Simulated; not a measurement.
Reaction (ligand exchange at the In–C bond): `C[CH2][In]([F])[F]` + NH₃ → `[NH2][In]([F])[F]` + ethane

Program: an electronic-structure code. Geometries: PBE0-D4/def2-TZVP. ΔE: electronic, gas phase. CCSD(T)/CBS is the MP2 limit (def2-TZVPP, def2-QZVPP) plus CCSD(T) − MP2 in def2-TZVPP, frozen cores. This one scheme is used for every species. DFT in def2-TZVPP. Elements past krypton have def2 core potentials. For In outer-core shells are correlated without core-valence functions, which leaves a few kJ/mol of doubt a bond. Each species was taken in one conformer, which may not be the lowest.

Problem. Is it downhill or uphill in electronic energy at CCSD(T)/CBS, and by how much? (Best estimate.)

Solution. The calculation gave: Downhill: ΔE = -0.12 eV.

Problem. What do these levels give: LDA (SPW92), PBE-D4, r2SCAN0-D4, CAM-B3LYP-D4, ωB97X-V, ωB97M-V, B2PLYP, PBE-QIDH, r2SCAN0, HF/def2-TZVPP, MP2/def2-TZVPP, SCS-MP2/def2-QZVPP? (An estimate is asked.)

Solution. Computed: LDA (SPW92) -0.06, PBE-D4 -0.08, r2SCAN0-D4 -0.13, CAM-B3LYP-D4 -0.16, ωB97X-V -0.16, ωB97M-V -0.13, B2PLYP -0.16, PBE-QIDH -0.14, r2SCAN0 -0.13, HF/def2-TZVPP -0.27, MP2/def2-TZVPP -0.12, SCS-MP2/def2-QZVPP -0.15 eV.

Largest T1 diagnostic among the species: 0.016.

The D4 term adds +0.03 eV with B3LYP and +0.02 eV with PBE0; it sums over pairs of atoms, weighted by their polarisabilities, and B3LYP, whose exchange is more repulsive, gets the larger term. In def2-TZVPP, CCSD(T) changes the Hartree–Fock value by +0.13 eV (the triples alone add +0.01 eV) and MP2 changes it by +0.15 eV.

B3LYP here is the variant with VWN-RPA as its local correlation; programs differ in this.

Wall-clock times of runs on species here (4 to 10 atoms): PBE0-D4/def2-TZVPP single point (4 runs), 0.46 to 2.9 s each on 2 to 4 threads; r2SCAN0-D4/def2-TZVPP single point (4 runs), 0.86 to 5 s each on 2 to 4 threads; PBE0-D4/def2-TZVP relaxation (4 runs), 2.4 to 65 s each on 2 to 4 threads; CCSD(T)/def2-QZVPP single point (2 runs), 10 s to 4.8 min each on 2 threads. They ran on AMD EPYC 7R13 or Arm Neoverse V1 (where recorded). Some hosts were shared, and the program was a development build.
